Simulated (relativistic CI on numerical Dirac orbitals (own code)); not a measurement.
Radial Dirac CI calculation of Ds II.

Command:

```sh
python run_levels.py task.json out
```

Input:

```
atom Ds  Z=110  charge=1  electrons=109
nucleus A=282  rms_radius_fm=6.0522
hamiltonian dirac-coulomb  breit=off  qed=on  c_scale=1
orbitals kli  potential=per-configuration
slater_scale 1
correlation none
mixing on
grid step=0.0125 r_max=161.8
scf mixing=0.1 start=green max_iterations=150 tolerance=0.0001 node_fill=0.05
configurations
  [Rn] 5f14 6d7 7s2
  [Rn] 5f14 6d8 7s
  [Rn] 5f14 6d9
end
```

Output:

```
SCF 1: [Rn] 5f14 6d7 7s2
 iter      energy (Ha)   residual   last orbital (Ha)
    1    -44987.124114   3.01e+00     -1.32235
    2    -45002.170830   2.60e+00     -1.16670
    3    -45032.914385   7.73e-01     -0.67613
    4    -45032.898085   7.72e-01     -0.67535
    5    -45034.882970   4.56e-01     -0.71815
    6    -45035.903261   8.61e-02     -0.81408
    7    -45035.904221   8.49e-02     -0.81401
    8    -45035.922456   2.64e-02     -0.80455
    9    -45035.923508   2.29e-02     -0.80577
   10    -45035.928988   8.77e-04     -0.81277
   11    -45035.928793   2.57e-03     -0.81269
   12    -45035.929218   2.42e-04     -0.81331
   13    -45035.929170   7.32e-05     -0.81327
SCF 2: [Rn] 5f14 6d8 7s
 iter      energy (Ha)   residual   last orbital (Ha)
    1    -44986.129061   3.01e+00     -1.32235
    2    -45001.533346   2.61e+00     -1.16206
    3    -45032.756238   7.73e-01     -0.66100
    4    -45032.767648   7.74e-01     -0.66147
    5    -45035.665818   1.75e-01     -0.73431
    6    -45035.874694   8.19e-02     -0.77117
    7    -45035.874816   7.77e-02     -0.77040
    8    -45035.896688   2.78e-02     -0.76168
    9    -45035.898054   2.30e-02     -0.76276
   10    -45035.903443   6.91e-04     -0.76907
   11    -45035.903286   1.49e-03     -0.76881
   12    -45035.903589   6.59e-05     -0.76912
SCF 3: [Rn] 5f14 6d9
 iter      energy (Ha)   residual   last orbital (Ha)
    1    -44985.049130   3.02e+00     -1.79414
    2    -45000.818599   2.61e+00     -1.48631
    3    -45032.557212   7.69e-01     -0.54045
    4    -45032.540961   7.69e-01     -0.53953
    5    -45035.658483   2.92e-01     -0.70924
    6    -45035.792911   1.26e-01     -0.66706
    7    -45035.810083   6.84e-02     -0.61749
    8    -45035.821979   4.15e-02     -0.62391
    9    -45035.836337   2.94e-02     -0.64646
   10    -45035.833594   3.07e-03     -0.63875
   11    -45035.833440   3.34e-04     -0.63681
   12    -45035.833370   3.64e-05     -0.63672
orbital energies (Ha): 5f5/2 -2.7548  5f7/2 -2.5610  6s -4.9230  6p1/2 -3.6245  6p3/2 -2.2786  6d3/2 -0.8470  6d5/2 -0.7475  7s -0.8133
configuration averages (Ha): Dirac-Coulomb, Breit, QED
  6d7 7s2                     -45035.929170    0.000000   53.210204
  6d8 7s                      -45035.903589    0.000000   53.207923
  6d9                         -45035.833370    0.000000   53.205791
levels: no., configuration, term, J, E (cm-1), weight
   1 6d7 7s2                4F   9/2              0.0  0.72
   2 6d7 7s2                2P   3/2           3810.2  0.44
   3 6d7 7s2                2D   5/2           7883.5  0.41
   4 6d8 7s                 4F   9/2          11632.0  0.93
   5 6d7 7s2                4F   7/2          15133.7  0.87
   6 6d8 7s                 4F   7/2          19823.5  0.68
   7 6d7 7s2                4F   3/2          19906.7  0.28
   8 6d7 7s2                2P   1/2          20998.4  0.55
   9 6d8 7s                 4P   5/2          21936.1  0.31
  10 6d7 7s2                2G   9/2          22269.3  0.43
  11 6d7 7s2                4P   5/2          23926.1  0.54
  12 6d8 7s                 2D   3/2          26605.8  0.29
  13 6d7 7s2                2G   7/2          28164.0  0.49
  14 6d7 7s2                2H   11/2         29638.6  1.00
lowest total energy -44982.866010 Ha
end: converged
```

Against the reference input this run has: SCF mixing 0.1, SCF tolerance 0.0001, Breit term off. The reference run ends at -44908.734534 Ha with Breit and QED terms.

With so few configurations and no correlation, terms lie too far apart (by 10 to 50 % or more near neutrality), their order can be wrong, and levels of other configurations are missing. Terms and fine structure of an open d or f shell near neutrality can be off by tens of per cent either way.
